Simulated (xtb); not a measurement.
xtb input (GFN2-xTB):

```bash
xtb mol.xyz --gfn 2 --sp --chrg 0 --uhf 1
```
mol.xyz:
```
17

C      2.51186797    -0.12735371    -0.05880408
C      1.24252377    -0.62490462    -0.24331661
C      0.05490202     0.09973862    -0.26364289
C      0.03245308     1.58648397    -0.08260448
C     -1.26243907    -0.59891946    -0.40760622
C     -2.13209740    -0.51794123     0.85691998
H      3.36991370    -0.78427967    -0.06388438
H      2.70121967     0.92568520     0.09801163
H      1.14962538    -1.69893746    -0.38302201
H     -0.87945505     2.01909121    -0.49824947
H      0.88508514     2.06766787    -0.56416724
H      0.06608162     1.86391263     0.97743068
H     -1.82085651    -0.15316831    -1.24038312
H     -1.09688099    -1.64743921    -0.66496648
H     -2.34734572     0.51776127     1.12504362
H     -1.62562662    -0.98470748     1.70366115
H     -3.08502291    -1.02820737     0.70485157
```

End of the output:

```
         :::::::::::::::::::::::::::::::::::::::::::::::::::::
         ::                     SUMMARY                     ::
         :::::::::::::::::::::::::::::::::::::::::::::::::::::
         :: total energy             -18.376027402040 Eh    ::
         :: gradient norm              0.013091056641 Eh/a0 ::
         :: HOMO-LUMO gap              3.946712837341 eV    ::
         ::.................................................::
         :: SCC energy               -18.677671267253 Eh    ::
         :: -> isotropic ES            0.003860656748 Eh    ::
         :: -> anisotropic ES          0.005851332416 Eh    ::
         :: -> anisotropic XC          0.013645914465 Eh    ::
         :: -> dispersion             -0.009933809388 Eh    ::
         :: repulsion energy           0.301643865213 Eh    ::
         :: add. restraining           0.000000000000 Eh    ::
         :: total charge              -0.000000000000 e     ::
         :::::::::::::::::::::::::::::::::::::::::::::::::::::

           -------------------------------------------------
          |                Property Printout                |
           -------------------------------------------------

    * Orbital Energies and Occupations

         #    Occupation            Energy/Eh            Energy/eV
      -------------------------------------------------------------
         1        2.0000           -0.6240780             -16.9820
       ...           ...                  ...                  ...
         6        2.0000           -0.5255125             -14.2999
         7        2.0000           -0.5080936             -13.8259
         8        2.0000           -0.5029918             -13.6871
         9        2.0000           -0.4868097             -13.2468
        10        2.0000           -0.4727382             -12.8639
        11        2.0000           -0.4706644             -12.8074
        12        2.0000           -0.4601768             -12.5220
        13        2.0000           -0.4546372             -12.3713
        14        2.0000           -0.4330769             -11.7846
        15        2.0000           -0.4252764             -11.5724
        16        2.0000           -0.4211680             -11.4606
        17        2.0000           -0.4104788             -11.1697
        18        1.0000           -0.3026588              -8.2358 (HOMO)
        19                         -0.1576198              -4.2891 (LUMO)
        20                          0.0945530               2.5729
        21                          0.1041716               2.8347
        22                          0.1249127               3.3990
        23                          0.1408655               3.8331
        24                          0.1433843               3.9017
        25                          0.1764136               4.8005
        26                          0.1876972               5.1075
        27                          0.1999954               5.4422
        28                          0.2114030               5.7526
        29                          0.2283353               6.2133
       ...                                ...                  ...
        35                          0.5761771              15.6786
      -------------------------------------------------------------
                  HL-Gap            0.1450390 Eh            3.9467 eV
             Fermi-level           -0.2933541 Eh           -7.9826 eV

     #   Z          covCN         q      C6AA      α(0)
     1   6 C        2.837    -0.100    30.519     9.053
     2   6 C        2.891    -0.038    28.939     8.820
     3   6 C        2.942     0.000    28.025     8.682
     4   6 C        3.754    -0.103    22.533     6.769
     5   6 C        3.804    -0.055    21.552     6.609
     6   6 C        3.749    -0.096    22.407     6.751
     7   1 H        0.926     0.027     2.624     2.533
     8   1 H        0.925     0.029     2.596     2.520
     9   1 H        0.925     0.025     2.657     2.549
    10   1 H        0.924     0.039     2.463     2.454
    11   1 H        0.924     0.046     2.367     2.406
    12   1 H        0.924     0.049     2.335     2.390
    13   1 H        0.924     0.038     2.477     2.461
    14   1 H        0.924     0.034     2.528     2.486
    15   1 H        0.924     0.037     2.492     2.469
    16   1 H        0.924     0.035     2.523     2.484
    17   1 H        0.924     0.033     2.539     2.492

 Mol. C6AA /au·bohr⁶  :       2273.085902
 Mol. C8AA /au·bohr⁸  :      49870.413764
 Mol. α(0) /au        :         73.929307

Wiberg/Mayer (AO) data.
largest (>0.10) Wiberg bond orders for each atom

 ---------------------------------------------------------------------------
     #   Z sym  total        # sym  WBO       # sym  WBO       # sym  WBO
 ---------------------------------------------------------------------------
     1   6 C    3.787 --     2 C    1.557     7 H    0.983     8 H    0.978
                             3 C    0.208
     2   6 C    3.992 --     1 C    1.557     3 C    1.415     9 H    0.963
     3   6 C    3.776 --     2 C    1.415     4 C    1.045     5 C    1.035
                             1 C    0.208
     4   6 C    3.997 --     3 C    1.045    10 H    0.981    11 H    0.972
                            12 H    0.955
     5   6 C    3.997 --     3 C    1.035     6 C    0.992    14 H    0.975
                            13 H    0.959
     6   6 C    3.995 --     5 C    0.992    16 H    0.989    15 H    0.988
                            17 H    0.987
     7   1 H    0.999 --     1 C    0.983
     8   1 H    0.999 --     1 C    0.978
     9   1 H    0.999 --     2 C    0.963
    10   1 H    0.998 --     4 C    0.981
    11   1 H    0.998 --     4 C    0.972
    12   1 H    0.997 --     4 C    0.955
    13   1 H    0.998 --     5 C    0.959
    14   1 H    0.999 --     5 C    0.975
    15   1 H    0.999 --     6 C    0.988
    16   1 H    0.999 --     6 C    0.989
    17   1 H    0.998 --     6 C    0.987
 ---------------------------------------------------------------------------

Topologies differ in total number of bonds
Writing topology from bond orders to xtbtopo.mol

molecular dipole:
                 x           y           z       tot (Debye)
 q only:       -0.321       0.136       0.021
   full:       -0.345       0.152       0.038       0.964
molecular quadrupole (traceless):
Note: The following floating-point exceptions are signalling: IEEE_UNDERFLOW_FLAG IEEE_DENORMAL
normal termination of xtb
                xx          xy          yy          xz          yz          zz
 q only:       -0.623       0.379       1.013       0.042       0.197      -0.390
  q+dip:        0.314       0.136       2.205       0.742       0.515      -2.519
   full:       -0.355       0.257       1.579       0.372       0.326      -1.224

           -------------------------------------------------
          | TOTAL ENERGY              -18.376027402040 Eh   |
          | GRADIENT NORM               0.013091056641 Eh/α |
          | HOMO-LUMO GAP               3.946712837341 eV   |
           -------------------------------------------------

------------------------------------------------------------------------
------------------------------------------------------------------------
 total:
 SCF:
```
